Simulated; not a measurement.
Reactions of C₃H₁₀Si, SMILES `CCC[SiH3]`.

Program: an electronic-structure code. Geometries: PBE0-D4/def2-TZVP. ΔE: electronic, gas phase. CCSD(T)/CBS is the MP2 limit (def2-TZVPP, def2-QZVPP) plus CCSD(T) − MP2 in def2-TZVPP, frozen cores. This one scheme is used for every species. For As, Br outer-core shells are correlated without core-valence functions, which leaves a few kJ/mol of doubt a bond. Scalar relativity is left out up to krypton. One conformer a species, not always the lowest.

Q: Order these by ΔE at CCSD(T)/CBS, lowest first. (Best estimate.)
A. `CCC[SiH3]` + `C#CCO` → `C#CCOCC` + `C[SiH3]`
B. `CCC[SiH3]` + `CN=C(F)F` → `FC(F)=N[SiH3]` + `CCCC`
C. `CCC[SiH3]` + HBr → `[SiH3]CCBr` + CH₄
D. `CCC[SiH3]` + `[SiH3][AsH2]` → `[SiH3]C[AsH][SiH3]` + `CC`
E. `CCC[SiH3]` + `CN[SiH2]O` → `CN(C)[SiH2]O` + `CC[SiH3]`

A: B (-85.2 kJ/mol), D (-18.1 kJ/mol), C (-1.0 kJ/mol), A (+17.9 kJ/mol), E (+28.6 kJ/mol).

Largest T1 diagnostic: 0.013, for `FC(F)=N[SiH3]`.

Wall times of runs on species here: PBE0-D4/def2-TZVP vibrational analysis (15 runs), 1.7 s to 4 min each. They ran on 2 to 4 threads of various AMD EPYC and Arm Neoverse processors (where recorded). Some shared hosts; development build.
